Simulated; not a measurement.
Reactions of C₂H₇BFNO, SMILES `CNBOCF`.

Program: an electronic-structure code. Geometries: PBE0-D4/def2-TZVP. ΔE: electronic, gas phase. CCSD(T)/CBS is the MP2 limit (def2-TZVPP, def2-QZVPP) plus CCSD(T) − MP2 in def2-TZVPP, frozen cores. This one scheme is used for every species. DFT in def2-TZVPP. For Ga, Ge, Mg outer-core shells are correlated without core-valence functions, which leaves a few kJ/mol of doubt a bond. Scalar relativity is left out up to krypton. One conformer a species, not always the lowest.

| reaction | CCSD(T)/CBS(def2) (kcal/mol) |
| --- | --- |
| `CNBOCF` + `[CH3][GaH][SH]` → `CNBS` + `[CH3][GaH][O]CF` | ? |
| `CNBOCF` + `[AlH2][CH2][SiH3]` → `CN[BH][AlH2]` + `FCOC[SiH3]` | 60.5 |
| `CNBOCF` + `[F][GeH2][Cl]` → `BOCF` + `C[NH][GeH]([F])[Cl]` | 23.3 |
| `CNBOCF` + `FC([SiH3])Cl` → `CNBCl` + `FCOC(F)[SiH3]` | 1.8 |
| `CNBOCF` + `OC(F)[SiH2]S` → `FCOB[SiH2]S` + `CNC(O)F` | 34.6 |
| `CNBOCF` + `[SiH3]OBCl` → `FCOBO[SiH3]` + `CNBCl` | -4.6 |
| `CNBOCF` + `C[O][Mg][OH]` → `C[O][Mg][O]C` + `NBOCF` | ? |
| `CNBOCF` + `CC(F)[SiH3]` → `CBNC` + `FCOC(F)[SiH3]` | ? |
| `CNBOCF` + `BNB` → `BNBNC` + `BOCF` | 3.0 |
| `CNBOCF` + `C=N` → `C=NCF` + `CNBO` | -6.9 |

Task: Fill in the missing values. (Estimate.)

Result: The calculation gave: `CNBOCF` + `[CH3][GaH][SH]` → `CNBS` + `[CH3][GaH][O]CF`: +16.7 kcal/mol; `CNBOCF` + `C[O][Mg][OH]` → `C[O][Mg][O]C` + `NBOCF`: +5.1 kcal/mol; `CNBOCF` + `CC(F)[SiH3]` → `CBNC` + `FCOC(F)[SiH3]`: +29.0 kcal/mol.

Largest T1 diagnostic: 0.014, for `CN[BH][AlH2]`.

Wall-clock times of runs on species here (5 to 13 atoms): PBE0-D4/def2-TZVPP single point (28 runs), 0.8 to 6 s each on 2 to 4 threads, plus one NVIDIA H100 GPU for one of the runs; PBE0-D4/def2-TZVP vibrational analysis (20 runs), 11 s to 3.2 min each on 2 to 4 threads, plus one NVIDIA H100 GPU for one of the runs. They ran on various AMD EPYC, Arm Neoverse and Intel Xeon processors (where recorded). Some hosts and some GPUs were shared, so the times are rough. The program was a development build.
